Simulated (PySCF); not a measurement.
# Ionisation energy of Bk⁸⁰⁺ by level of theory

Bk⁸⁰⁺ [Ne] 3s2 3p5 [3p1/2^2 3p3/2^3, M_J = 3/2] → Bk⁸¹⁺ [Ne] 3s2 3p4 [3p1/2^2 3p3/2^2, M_J = 2], as a difference of total energies. Calculation: PySCF 2.14, in an even-tempered Gaussian basis (17 s from 33 bohr⁻², ratio 2.4; 15 p from 43 bohr⁻², ratio 2.4; 4 d from 150 bohr⁻², ratio 2.6; 4 f from 220 bohr⁻², ratio 2.6); the two-component X2C-1e Hamiltonian. Correlated levels: 1s2 frozen; the 50 highest virtual spinors dropped. "Screened" scales the spin-orbit matrix elements by Boettger's factors to mimic the two-electron term; Breit and QED terms are absent.

| method | ionisation energy (eV) |
| --- | --- |
| GHF (spin-free) | 11550.7 |
| GMP2 (spin-free) | 11552.0 |
| GHF (screened spin-orbit) | 11200.2 |
| GMP2 (screened spin-orbit) | 11201.5 |

Breit and QED terms and the two-electron picture change are absent.

The spin-free rows relax to the high-spin LS determinant and lack the spin-orbit shift.

The labels give the starting determinants; with spin-orbit coupling the two ends relaxed to ⟨J²⟩ = 3.75, ⟨L²⟩ = 2.17, ⟨S²⟩ = 0.92 and ⟨J²⟩ = 6.00, ⟨L²⟩ = 3.44, ⟨S²⟩ = 1.48.

For comparison: 11190 ± 150 eV (theoretical estimate listed by NIST; NIST Atomic Spectra Database, ionization energies).
